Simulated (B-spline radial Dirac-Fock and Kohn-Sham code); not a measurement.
# Auger decay of the N1 hole in Ac⁺

System: Ac⁺, configuration 1s2 2s2 2p6 3s2 3p6 3d10 4s2 4p6 4d10 4f14 5s2 5p6 5d10 6s2 6p6 7s2.

Input of the calculation (task.json; shells as n, l, electrons):

```json
{"items": [{
  "Z": 89,
  "q": 1,
  "cfg": [[1, 0, 2], [2, 0, 2], [2, 1, 6], [3, 0, 2], [3, 1, 6], [3, 2, 10], [4, 0, 2], [4, 1, 6], [4, 2, 10], [4, 3, 14], [5, 0, 2], [5, 1, 6], [5, 2, 10], [6, 0, 2], [6, 1, 6], [7, 0, 2]],
  "A": 227,
  "rrms": 5.6697,
  "do": ["binding", "quiet", "decay"],
  "holes": ["K", "L1", "L2", "L3", "M1", "M2", "M3", "M4", "M5", "N1", "N2", "N3", "N4", "N5", "N6", "N7"]
}]}
```

Launch: `python xray_run.py task.json out`

Level of theory: independent-particle rates on relativistic LDA orbitals of the hole state (multipoles up to L = 3, Coulomb Auger matrix elements, transition energies from Dirac-Fock); a radial finite-basis atomic code. Kinetic energies are configuration averages from the vacuum level; the two-hole energies are estimated from single-hole states.

```tsv
transition	kinetic energy (eV)	width (meV)	share (%)
N1-N3O1	27.32	846	6.0
N1-N2O4	35.21	1280	9.2
N1-N2O5	41.60	2010	14.4
N1-N2P1	85.21	178	1.3
N1-N3O2	88.46	1010	7.2
N1-N2P2	105.8	143	1.0
N1-N2P3	113.8	215	1.5
N1-N3O3	133.1	971	6.9
N1-N3O4	226.2	846	6.0
N1-N3O5	233.0	1060	7.6
N1-N4O1	276.3	321	2.3
N1-N3P1	276.4	160	1.1
N1-N3P2	296.9	160	1.1
N1-N3P3	305.1	154	1.1
N1-N5O1	311.8	449	3.2
N1-N5O2	373.1	177	1.3
N1-N5O3	417.5	139	1.0
N1-N6N6	590.9	166	1.2
N1-N6N7	598.6	317	2.3
N1-N7N7	608.2	274	2.0
N1-N6O1	640.6	376	2.7
N1-N7O1	649.2	488	3.5
N1-N6O3	746.1	224	1.6
N1-N7O3	754.8	235	1.7
```

Coster-Kronig rates are the weakest part of this model and often come out 1.5 to 2.5 times too large. The listed channels hold 87 % of the non-radiative rate. Summed by principal shells, of 14.0 eV in all: NNO 78.7 %, NNP 9.8 %, NNN 8.1 %, NOO 2.2 %, NNQ 0.7 %, NOP 0.4 %.
